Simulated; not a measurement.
Complexes of Mo with 6 d electrons: binding per atom (eV) at several levels, gas phase, relaxed structures. Core potentials for Mo in the def2 sets, no spin–orbit coupling. Binding counts from free atoms in the multiplicity of their measured ground term, without zero-point energy. Singlets are spin-restricted. Names give formal oxidation states. The structures are stationary points that may keep the symmetry of their start. Remarks come from the PBE and PBE0 runs and from stability tests at other levels; not every state was tested.

| species | state | geometry | PBE-D4/def2-SVP | PBE-D4/def2-TZVP | r2SCAN-D4/def2-TZVP | PBE0-D4/def2-SVP | PBE0-D4/def2-TZVP | remarks |
| --- | --- | --- | --- | --- | --- | --- | --- | --- |
| Mo(C6H5CCH)(CO)3 (C11H6MoO3) | singlet | PBE-D4/def2-SVP | 5.75 | 5.67 | 5.42 | 5.52 | 5.44 | – |
| Mo(CNH)(CO)5 (C6HMoNO5) | singlet | PBE-D4/def2-SVP | 6.13 | 6.03 | 5.67 | 5.73 | 5.65 | – |
| fac-Mo(C2H4)3(CO)3 (C9H12MoO3) | singlet | PBE-D4/def2-SVP | 4.84 | 4.79 | 4.62 | 4.67 | 4.62 | – |
| Mo(SeMe2)(CO)5 (C7H6MoO5Se) | singlet | r2SCAN-D4/def2-SVP | 5.24 | 5.17 | 4.94 | 4.98 | 4.93 | no other spin run |
| cis-Mo(NH3)2(CO)4 (C4H6MoN2O4) | singlet | PBE-D4/def2-SVP | 5.00 | 4.94 | 4.69 | 4.72 | 4.67 | – |
| Mo(C(OH)H)(CO)5 (C6H2MoO6) | singlet | r2SCAN-D4/def2-SVP | 5.82 | 5.73 | 5.41 | 5.46 | 5.38 | – |

Estimate the rows for Mo(C6H5F)(CO)3 (C9H5FMoO3) (singlet, PBE-D4/def2-SVP geometry); Mo(CO)6 (MoC6O6) (singlet, PBE-D4/def2-SVP geometry).


```csv
species,state,geometry,PBE-D4/def2-SVP,PBE-D4/def2-TZVP,r2SCAN-D4/def2-TZVP,PBE0-D4/def2-SVP,PBE0-D4/def2-TZVP,remarks
Mo(C6H5F)(CO)3 (C9H5FMoO3),singlet,PBE-D4/def2-SVP,5.69,5.60,5.35,5.44,5.36,no other spin run
Mo(CO)6 (MoC6O6),singlet,PBE-D4/def2-SVP,6.45,6.34,5.97,6.03,5.94,–
```

Run times: 104 timed runs behind this (inputs of 13 to 25 atoms) took 2 s to 7.6 min of wall time each (median 12 s), on 2 to 4 threads of various AMD EPYC, Arm Neoverse and Intel Xeon processors, plus one NVIDIA H100 GPU for 59 of the runs. The hosts and some GPUs were shared with other jobs. The program was a development build.
